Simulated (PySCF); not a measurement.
Highest harmonic wavenumber (cm⁻¹) of eight boron compounds: PBE-D3(BJ) beside PBE0-D3(BJ), computed with PySCF for isolated molecules in the bases named; differences from unrounded values. The eight are the first of their class met in an unordered collection, after screening for sound electronic states; none was chosen by its value. Each level has its own optimised geometry.

| molecule | basis | PBE0-D3(BJ) | PBE-D3(BJ) | difference |
|---|---|---|---|---|
| B(H)(Cl)2(HNMe2) (C₂H₈BCl₂N), SMILES N(C)C.ClBCl (of its parts, which are bonded in the computed structure), neutral, multiplicity 1 | def2-SVP | 3505 | 3377 | -128 |
| C4H6BNO, SMILES C1=NC(=CB1O)C | def2-SVP | 3895 | 3713 | -181 |
| B(F)(Br)(vinyl) (C2H3BBrF), SMILES B(Br)(F)C=C | def2-SVP | 3256 | 3160 | -97 |
| B(F)2(OH)(HOMe) (CH5BF2O2), SMILES CO.OB(F)F (of its parts, which are bonded in the computed structure), neutral, multiplicity 1 | def2-SVP | 3944 | 3777 | -167 |
| CH₂BF₃O, SMILES B(O)C(F)(F)F | def2-SVP | 3828 | 3638 | -190 |
| C₂H₉BN₂, SMILES N(BNC)C | def2-SVP | 3689 | 3568 | -121 |
| B(Me)(OH)(SMe) (C2H7BOS), SMILES CB(O)SC | def2-SVP | 3903 | 3729 | -174 |
| B(CCH)2(OH) (C4H3BO), SMILES C(B(C#C)O)#C | def2-SVP | 3895 | 3719 | -176 |

PBE-D3(BJ) lies below PBE0-D3(BJ) in 8 and above it in 0 of the eight; the mean signed difference is -154 and the largest -190 cm⁻¹.
